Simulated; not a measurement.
**Molecular dynamics of CH6BFO**

Input:

```yaml
crystal:
  periodic: [false, false, false]
  atoms:
    - { symbol: B, position_ang: [0.025272, 0.121204, 0.076696] }
    - { symbol: O, position_ang: [0.177272, 0.004789, 1.585196] }
    - { symbol: H, position_ang: [-0.61989, -0.405263, 1.968922] }
    - { symbol: C, position_ang: [1.372355, 0.008263, -0.726333] }
    - { symbol: H, position_ang: [1.655562, -1.063019, -0.81517] }
    - { symbol: H, position_ang: [1.2717, 0.399021, -1.759285] }
    - { symbol: H, position_ang: [2.21386, 0.534552, -0.230692] }
    - { symbol: H, position_ang: [-1.032073, -0.326618, -0.336467] }
    - { symbol: F, position_ang: [-0.282445, 1.792032, 0.383185] }
    - { symbol: H, position_ang: [-0.093412, 1.257139, 1.341249] }
basis:
  gaussian: { orbitals: def2-SVP }
hamiltonian:
  xc: pbe
md:
  timestep: 0.5
  n_steps: 200
  ensemble: nve
  temperature: 100.0
  initial_velocities: maxwell_boltzmann
  seed: 9874
```

Launched with:

```bash
$ dft run input.yaml --threads 2 --pin off --max-ram 3072MiB --backend cpu --events-out ev --progress --plain --runs-dir out
```

It starts at the highest image of a converged band, a first-order saddle point between two minima.

Output, in part (one step line in 3, the closing report, with atoms numbered from 0):

```
md step     0: t =     0.00 fs  T =   100.0 K  F+E_penalty+E_count = -6563.46657736 eV  E_kin = 0.103408 eV  conserved = -6563.36316936 eV  (25 SCF iters)
md step     3: t =     1.50 fs  T =    82.3 K  F+E_penalty+E_count = -6563.44805460 eV  E_kin = 0.085134 eV  conserved = -6563.36292045 eV  (30 SCF iters)
md step     6: t =     3.00 fs  T =    55.9 K  F+E_penalty+E_count = -6563.42049949 eV  E_kin = 0.057820 eV  conserved = -6563.36267954 eV  (30 SCF iters)
md step     9: t =     4.50 fs  T =    49.5 K  F+E_penalty+E_count = -6563.41399265 eV  E_kin = 0.051183 eV  conserved = -6563.36280936 eV  (30 SCF iters)
md step    12: t =     6.00 fs  T =    49.7 K  F+E_penalty+E_count = -6563.41437687 eV  E_kin = 0.051408 eV  conserved = -6563.36296922 eV  (30 SCF iters)
md step    15: t =     7.50 fs  T =    40.3 K  F+E_penalty+E_count = -6563.40447790 eV  E_kin = 0.041682 eV  conserved = -6563.36279583 eV  (30 SCF iters)
md step    18: t =     9.00 fs  T =    38.9 K  F+E_penalty+E_count = -6563.40295972 eV  E_kin = 0.040177 eV  conserved = -6563.36278303 eV  (30 SCF iters)
md step    21: t =    10.50 fs  T =    46.6 K  F+E_penalty+E_count = -6563.41119783 eV  E_kin = 0.048214 eV  conserved = -6563.36298391 eV  (30 SCF iters)
md step    24: t =    12.00 fs  T =    43.1 K  F+E_penalty+E_count = -6563.40744431 eV  E_kin = 0.044561 eV  conserved = -6563.36288312 eV  (30 SCF iters)
md step    27: t =    13.50 fs  T =    37.9 K  F+E_penalty+E_count = -6563.40190042 eV  E_kin = 0.039167 eV  conserved = -6563.36273337 eV  (30 SCF iters)
md step    30: t =    15.00 fs  T =    47.7 K  F+E_penalty+E_count = -6563.41218353 eV  E_kin = 0.049345 eV  conserved = -6563.36283872 eV  (30 SCF iters)
md step    33: t =    16.50 fs  T =    60.2 K  F+E_penalty+E_count = -6563.42526364 eV  E_kin = 0.062236 eV  conserved = -6563.36302753 eV  (30 SCF iters)
md step    36: t =    18.00 fs  T =    55.1 K  F+E_penalty+E_count = -6563.41991389 eV  E_kin = 0.057024 eV  conserved = -6563.36289035 eV  (30 SCF iters)
md step    39: t =    19.50 fs  T =    48.5 K  F+E_penalty+E_count = -6563.41285236 eV  E_kin = 0.050149 eV  conserved = -6563.36270319 eV  (30 SCF iters)
md step    42: t =    21.00 fs  T =    60.0 K  F+E_penalty+E_count = -6563.42491851 eV  E_kin = 0.062032 eV  conserved = -6563.36288626 eV  (31 SCF iters)
md step    45: t =    22.50 fs  T =    71.8 K  F+E_penalty+E_count = -6563.43718936 eV  E_kin = 0.074253 eV  conserved = -6563.36293623 eV  (31 SCF iters)
md step    48: t =    24.00 fs  T =    76.3 K  F+E_penalty+E_count = -6563.44172610 eV  E_kin = 0.078870 eV  conserved = -6563.36285658 eV  (30 SCF iters)
md step    51: t =    25.50 fs  T =    81.1 K  F+E_penalty+E_count = -6563.44679963 eV  E_kin = 0.083869 eV  conserved = -6563.36293085 eV  (30 SCF iters)
md step    54: t =    27.00 fs  T =    80.3 K  F+E_penalty+E_count = -6563.44599918 eV  E_kin = 0.083032 eV  conserved = -6563.36296760 eV  (30 SCF iters)
md step    57: t =    28.50 fs  T =    71.5 K  F+E_penalty+E_count = -6563.43681903 eV  E_kin = 0.073981 eV  conserved = -6563.36283759 eV  (30 SCF iters)
md step    60: t =    30.00 fs  T =    70.4 K  F+E_penalty+E_count = -6563.43553208 eV  E_kin = 0.072761 eV  conserved = -6563.36277059 eV  (30 SCF iters)
md step    63: t =    31.50 fs  T =    83.5 K  F+E_penalty+E_count = -6563.44925192 eV  E_kin = 0.086317 eV  conserved = -6563.36293467 eV  (30 SCF iters)
md step    66: t =    33.00 fs  T =    92.9 K  F+E_penalty+E_count = -6563.45904020 eV  E_kin = 0.096092 eV  conserved = -6563.36294830 eV  (30 SCF iters)
md step    69: t =    34.50 fs  T =    97.4 K  F+E_penalty+E_count = -6563.46343588 eV  E_kin = 0.100714 eV  conserved = -6563.36272178 eV  (30 SCF iters)
md step    72: t =    36.00 fs  T =   120.9 K  F+E_penalty+E_count = -6563.48777471 eV  E_kin = 0.125004 eV  conserved = -6563.36277104 eV  (30 SCF iters)
md step    75: t =    37.50 fs  T =   156.7 K  F+E_penalty+E_count = -6563.52516139 eV  E_kin = 0.162033 eV  conserved = -6563.36312864 eV  (30 SCF iters)
md step    78: t =    39.00 fs  T =   169.2 K  F+E_penalty+E_count = -6563.53801051 eV  E_kin = 0.175002 eV  conserved = -6563.36300835 eV  (30 SCF iters)
md step    81: t =    40.50 fs  T =   174.2 K  F+E_penalty+E_count = -6563.54289357 eV  E_kin = 0.180151 eV  conserved = -6563.36274238 eV  (30 SCF iters)
md step    84: t =    42.00 fs  T =   197.3 K  F+E_penalty+E_count = -6563.56708681 eV  E_kin = 0.204017 eV  conserved = -6563.36306951 eV  (31 SCF iters)
md step    87: t =    43.50 fs  T =   206.7 K  F+E_penalty+E_count = -6563.57680991 eV  E_kin = 0.213781 eV  conserved = -6563.36302928 eV  (30 SCF iters)
md step    90: t =    45.00 fs  T =   204.5 K  F+E_penalty+E_count = -6563.57418624 eV  E_kin = 0.211462 eV  conserved = -6563.36272385 eV  (30 SCF iters)
md step    93: t =    46.50 fs  T =   223.4 K  F+E_penalty+E_count = -6563.59380793 eV  E_kin = 0.230965 eV  conserved = -6563.36284300 eV  (30 SCF iters)
md step    96: t =    48.00 fs  T =   249.2 K  F+E_penalty+E_count = -6563.62088611 eV  E_kin = 0.257672 eV  conserved = -6563.36321370 eV  (30 SCF iters)
md step    99: t =    49.50 fs  T =   250.3 K  F+E_penalty+E_count = -6563.62166752 eV  E_kin = 0.258879 eV  conserved = -6563.36278813 eV  (30 SCF iters)
md step   102: t =    51.00 fs  T =   267.9 K  F+E_penalty+E_count = -6563.63997656 eV  E_kin = 0.277061 eV  conserved = -6563.36291605 eV  (30 SCF iters)
md step   105: t =    52.50 fs  T =   291.5 K  F+E_penalty+E_count = -6563.66469053 eV  E_kin = 0.301481 eV  conserved = -6563.36320980 eV  (30 SCF iters)
md step   108: t =    54.00 fs  T =   288.9 K  F+E_penalty+E_count = -6563.66163243 eV  E_kin = 0.298778 eV  conserved = -6563.36285417 eV  (30 SCF iters)
md step   111: t =    55.50 fs  T =   295.5 K  F+E_penalty+E_count = -6563.66836387 eV  E_kin = 0.305602 eV  conserved = -6563.36276216 eV  (30 SCF iters)
md step   114: t =    57.00 fs  T =   320.3 K  F+E_penalty+E_count = -6563.69441730 eV  E_kin = 0.331255 eV  conserved = -6563.36316259 eV  (31 SCF iters)
md step   117: t =    58.50 fs  T =   326.7 K  F+E_penalty+E_count = -6563.70074260 eV  E_kin = 0.337872 eV  conserved = -6563.36287082 eV  (30 SCF iters)
md step   120: t =    60.00 fs  T =   345.0 K  F+E_penalty+E_count = -6563.71956785 eV  E_kin = 0.356718 eV  conserved = -6563.36284992 eV  (30 SCF iters)
md step   123: t =    61.50 fs  T =   372.2 K  F+E_penalty+E_count = -6563.74829895 eV  E_kin = 0.384924 eV  conserved = -6563.36337523 eV  (30 SCF iters)
md step   126: t =    63.00 fs  T =   360.5 K  F+E_penalty+E_count = -6563.73557659 eV  E_kin = 0.372809 eV  conserved = -6563.36276716 eV  (30 SCF iters)
md step   129: t =    64.50 fs  T =   366.0 K  F+E_penalty+E_count = -6563.74123421 eV  E_kin = 0.378454 eV  conserved = -6563.36278016 eV  (30 SCF iters)
md step   132: t =    66.00 fs  T =   387.6 K  F+E_penalty+E_count = -6563.76417895 eV  E_kin = 0.400786 eV  conserved = -6563.36339306 eV  (29 SCF iters)
md step   135: t =    67.50 fs  T =   363.7 K  F+E_penalty+E_count = -6563.73900958 eV  E_kin = 0.376066 eV  conserved = -6563.36294384 eV  (29 SCF iters)
md step   138: t =    69.00 fs  T =   344.9 K  F+E_penalty+E_count = -6563.71918704 eV  E_kin = 0.356619 eV  conserved = -6563.36256767 eV  (30 SCF iters)
md step   141: t =    70.50 fs  T =   364.6 K  F+E_penalty+E_count = -6563.74037173 eV  E_kin = 0.377007 eV  conserved = -6563.36336521 eV  (30 SCF iters)
md step   144: t =    72.00 fs  T =   348.8 K  F+E_penalty+E_count = -6563.72361574 eV  E_kin = 0.360701 eV  conserved = -6563.36291442 eV  (29 SCF iters)
md step   147: t =    73.50 fs  T =   336.7 K  F+E_penalty+E_count = -6563.71080968 eV  E_kin = 0.348190 eV  conserved = -6563.36261951 eV  (29 SCF iters)
md step   150: t =    75.00 fs  T =   358.7 K  F+E_penalty+E_count = -6563.73416320 eV  E_kin = 0.370902 eV  conserved = -6563.36326100 eV  (29 SCF iters)
md step   153: t =    76.50 fs  T =   352.1 K  F+E_penalty+E_count = -6563.72718372 eV  E_kin = 0.364142 eV  conserved = -6563.36304188 eV  (28 SCF iters)
md step   156: t =    78.00 fs  T =   342.0 K  F+E_penalty+E_count = -6563.71629449 eV  E_kin = 0.353608 eV  conserved = -6563.36268636 eV  (28 SCF iters)
md step   159: t =    79.50 fs  T =   357.6 K  F+E_penalty+E_count = -6563.73310066 eV  E_kin = 0.369756 eV  conserved = -6563.36334491 eV  (29 SCF iters)
md step   162: t =    81.00 fs  T =   340.5 K  F+E_penalty+E_count = -6563.71496608 eV  E_kin = 0.352134 eV  conserved = -6563.36283204 eV  (30 SCF iters)
md step   165: t =    82.50 fs  T =   335.4 K  F+E_penalty+E_count = -6563.70961494 eV  E_kin = 0.346877 eV  conserved = -6563.36273772 eV  (30 SCF iters)
md step   168: t =    84.00 fs  T =   352.6 K  F+E_penalty+E_count = -6563.72792529 eV  E_kin = 0.364616 eV  conserved = -6563.36330883 eV  (29 SCF iters)
md step   171: t =    85.50 fs  T =   339.7 K  F+E_penalty+E_count = -6563.71413062 eV  E_kin = 0.351289 eV  conserved = -6563.36284143 eV  (29 SCF iters)
md step   174: t =    87.00 fs  T =   341.2 K  F+E_penalty+E_count = -6563.71576114 eV  E_kin = 0.352847 eV  conserved = -6563.36291386 eV  (29 SCF iters)
md step   177: t =    88.50 fs  T =   348.9 K  F+E_penalty+E_count = -6563.72417480 eV  E_kin = 0.360815 eV  conserved = -6563.36335943 eV  (29 SCF iters)
md step   180: t =    90.00 fs  T =   319.6 K  F+E_penalty+E_count = -6563.69320447 eV  E_kin = 0.330527 eV  conserved = -6563.36267747 eV  (29 SCF iters)
md step   183: t =    91.50 fs  T =   317.3 K  F+E_penalty+E_count = -6563.69092400 eV  E_kin = 0.328077 eV  conserved = -6563.36284653 eV  (29 SCF iters)
md step   186: t =    93.00 fs  T =   324.1 K  F+E_penalty+E_count = -6563.69863945 eV  E_kin = 0.335185 eV  conserved = -6563.36345398 eV  (28 SCF iters)
md step   189: t =    94.50 fs  T =   288.0 K  F+E_penalty+E_count = -6563.66045896 eV  E_kin = 0.297851 eV  conserved = -6563.36260763 eV  (29 SCF iters)
md step   192: t =    96.00 fs  T =   288.9 K  F+E_penalty+E_count = -6563.66162355 eV  E_kin = 0.298728 eV  conserved = -6563.36289532 eV  (29 SCF iters)
md step   195: t =    97.50 fs  T =   303.7 K  F+E_penalty+E_count = -6563.67743549 eV  E_kin = 0.314072 eV  conserved = -6563.36336367 eV  (29 SCF iters)
md step   198: t =    99.00 fs  T =   281.2 K  F+E_penalty+E_count = -6563.65348308 eV  E_kin = 0.290792 eV  conserved = -6563.36269070 eV  (29 SCF iters)
md step   200: t =   100.00 fs  T =   279.3 K  F+E_penalty+E_count = -6563.65142939 eV  E_kin = 0.288769 eV  conserved = -6563.36266043 eV  (25 SCF iters)
Total energy: -6563.65145951 eV, -241.2097421341 hartree
Atom 0 at     0.231329    -0.684973     0.205511 Å, force     0.047694    -0.186299    -0.187102 eV/Å
Atom 1 at     0.195930    -0.234139     1.484391 Å, force    -0.479211     0.112161     0.996672 eV/Å
Atom 2 at    -0.502873    -0.665881     2.018252 Å, force     0.071813     0.205683    -0.096273 eV/Å
Atom 3 at     1.356579    -0.104996    -0.662520 Å, force     0.491157     0.776124    -0.232175 eV/Å
Atom 4 at     1.838033    -0.858961    -1.284759 Å, force     0.377221    -0.546449    -0.283615 eV/Å
Atom 5 at     0.897001     0.576179    -1.406107 Å, force    -0.062488     0.269682    -0.047623 eV/Å
Atom 6 at     2.131976     0.467350    -0.087994 Å, force    -0.330486    -0.213274    -0.237822 eV/Å
Atom 7 at    -0.583509    -1.491574    -0.193135 Å, force    -0.174634    -0.123972     0.004201 eV/Å
Atom 8 at    -0.423102     2.551188     0.365088 Å, force     0.626030    -1.283784     0.855455 eV/Å
Atom 9 at    -0.051798     1.847849     0.921555 Å, force    -0.567096     0.990128    -0.771718 eV/Å
Dipole moment:    -0.019446    -0.439526     0.286762 e Å
```

The run went to its last step. The conserved energy stayed within 0.076 meV per atom of its start (net change 0.051 meV per atom), so the integration is sound. The kinetic energy rose, since the run started high on the potential surface and went downhill. It ends in pieces (CH5BO + FH), so much of that is their flight and rotation, not heat. A run of 0.1 ps of so small a system gives no equilibrium averages. The orbitals stay closed-shell, which can raise the energy where a bond breaks towards radicals; this wasn't checked here.

Between its relaxed ends the band would form B1–F9, O2–H10 and break F9–H10. These pairs go: B1–F9 1.73 → 3.31 Å, O2–H10 1.30 → 2.17 Å, F9–H10 1.11 → 0.97 Å. In the last frame they stand as before the step (other bonds may differ from the relaxed reactants and products). It ends as CH5BO + FH. Pairs count as bonded within 1.25 times the sum of covalent radii (0.12 Å more for H–H).

Last frame:

```xyz
10
Properties=species:S:1:pos:R:3
B 0.231 -0.685 0.205
O 0.196 -0.234 1.484
H -0.503 -0.666 2.018
C 1.357 -0.105 -0.662
H 1.838 -0.859 -1.285
H 0.897 0.576 -1.406
H 2.132 0.467 -0.088
H -0.584 -1.492 -0.193
F -0.423 2.551 0.365
H -0.052 1.848 0.922
```

The run took 4.4 min on 2 threads of Intel(R) Xeon(R) Platinum 8259CL CPU @ 2.50GHz (Skylake/Cascade Lake) (shared host), peak memory 0.13 GiB.
